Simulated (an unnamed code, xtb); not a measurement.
One start relaxed at several levels (xtb for GFN2-xTB, else the unnamed code in def2-TZVP; the unnamed code runs unrestricted): Al(Me)(OiPr), ligands placed rigidly round Al1: bent 150, second arrangement.

```xyz
16

Al    -0.3586    -1.8642     0.3821
C     -0.0908    -2.9706     2.0808
H      0.9682    -3.1236     2.3005
H     -0.5586    -3.9569     2.0228
H     -0.5286    -2.4522     2.9393
O     -0.3106    -0.4073    -0.4022
C     -0.2769     0.8292    -1.0640
C      1.1450     1.1219    -1.5331
C     -0.7890     1.9268    -0.1349
H     -0.9401     0.7583    -1.9391
H      1.8131     1.1668    -0.6751
H      1.1823     2.0692    -2.0660
H      1.4863     0.3292    -2.1958
H     -1.8016     1.6957     0.1880
H     -0.1489     1.9907     0.7442
H     -0.7912     2.8869    -0.6479
```
Charge 0, spin multiplicity 2.

Bonds are judged by distance (1.2 times the sum of covalent radii, 1.32 for bridging hydrogen, 1.5 where pieces are held stiffly; atoms across a flat four-ring of two O, N, S or halogen bridges, and doubly bridged s-block atoms, are not joined).

The multiplicity alone is fixed; the levels may sit in different spatial states.

```json
[
 {"level": "GFN2-xTB", "first stationary point": "very flat minimum (lowest mode 9i cm⁻¹; its symmetry is not resolved)", "lowering from it (kcal/mol)": "0.0", "final structure": "same bonds, bent, 133°", "point group": "C1", "Al–C bonds (Å)": "2.043", "Al–O bonds (Å)": "1.656", "C–C bonds (Å)": "1.527", "lowest mode (cm⁻¹)": "9i", "rough cost (core-s, shared machine)": "-"},
 {"level": "PBE", "first stationary point": "very flat minimum (lowest mode 15 cm⁻¹; its symmetry is not resolved)", "lowering from it (kcal/mol)": "0.0", "final structure": "same bonds, bent, 114°", "point group": "C1", "Al–C bonds (Å)": "1.983", "Al–O bonds (Å)": "1.717", "C–C bonds (Å)": "1.527", "lowest mode (cm⁻¹)": "15", "rough cost (core-s, shared machine)": "700"},
 {"level": "PBE0", "first stationary point": "minimum", "lowering from it (kcal/mol)": "0.0", "final structure": "(withheld)", "point group": "(withheld)", "Al–C bonds (Å)": "(withheld)", "Al–O bonds (Å)": "(withheld)", "C–C bonds (Å)": "(withheld)", "lowest mode (cm⁻¹)": "28", "rough cost (core-s, shared machine)": "2000"}
]
```

### Question
Estimate the withheld PBE0 entries.

### Answer

- PBE0, final structure: same bonds, bent, 115°
- PBE0, point group: Cs
- PBE0, Al–C bonds (Å): 1.968
- PBE0, Al–O bonds (Å): 1.696
- PBE0, C–C bonds (Å): 1.517

GFN2-xTB: This xTB method has no spin polarisation; the multiplicity only sets the occupations.
PBE, PBE0: At the end point <S²> = 0.75.
